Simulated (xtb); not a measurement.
Ga$_{2}$ (SMILES [Ga][Ga]), triplet, geometry from GFN2-xTB (such geometries of metal compounds can be far from the true shape).

The xtb input:
```
$ xtb mol.xyz --gfn 2 --uhf 2 --alpb ether --json

# file mol.xyz
2

Ga    -0.00000000    -0.00000000    -1.36141857
Ga     0.00000000     0.00000000     1.36141857
```

Q: Give the total energy at the level GFN2-xTB with ALPB(ether).

A: -2.239788 Ha
